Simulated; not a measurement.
Results of a calculation; reference values are marked as such.
Question: These are the eigenvalues of the occupied orbitals of an atom or ion with whole-number occupations (hartree). Level of theory: scalar-relativistic Kohn-Sham, r2SCAN, spin-unpolarised, spherical densities, finite nucleus; meta-GGA in the generalised Kohn-Sham scheme; Fermi nuclear charge, rms radius of each element as measured or else 0.836 A^(1/3) + 0.57 fm (a radial shooting solver on a logarithmic mesh with Libxc functionals).

1s: -5113.409
2s: -985.6728
2p: -795.9348
3s: -255.3583
3p: -203.4193
3d: -163.2240
4s: -68.24181
4p: -51.28100
4d: -35.88934
4f: -20.24886
5s: -15.81523
5p: -10.42758
5d: -5.17704
6s: -2.42798
6p: -1.18218
5f: -0.41554
7s: -0.33973

Which element is it, and in what charge state? The configuration may be excited.

Answer: Z = 99, einsteinium, charge +1: Es+ in [Rn] 5f11 7s1. The list shows which subshells hold electrons but not how many an open one holds; the 1s level, -5113.4 hartree, gives Z - s = 101.1 by -(Z - s)^2/2, which with screening and relativity narrows Z to a few neighbours, and the depths of the outer levels then fix element, charge and occupations together.

Timing: the calculation behind this took 0.24 s on one thread (processor not recorded).
